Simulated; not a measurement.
Coulomb parameter of the 4f shell of the thulium ion Tm3+ in the model configuration [Xe] 4f10 6p2, as a second difference U = [E(n + 1) + E(n - 1) - 2 E(n)] / (1)^2 with all orbitals relaxed. "Bare": the charge of the atom changes with n. "Screened": the 6p shell takes up the change at fixed total charge, which measures U(4f,4f) + U(6p,6p) - 2 U(4f,6p). Calculated with a radial shooting solver on a logarithmic mesh with Libxc functionals: Dirac Kohn-Sham, PBE, spin-unpolarised, spherical densities, finite nucleus; open shells are shared between the two j in proportion to 2j + 1; Fermi nuclear charge, rms radius 5.2256 fm. Estimate both.

Answer. U(bare) = 22.328 eV, U(screened by 6p) = 11.406 eV.

Cost: 5 timed runs behind this needed 0.15 to 0.16 s of wall time each (median 0.15 s), on one thread (processor not recorded).
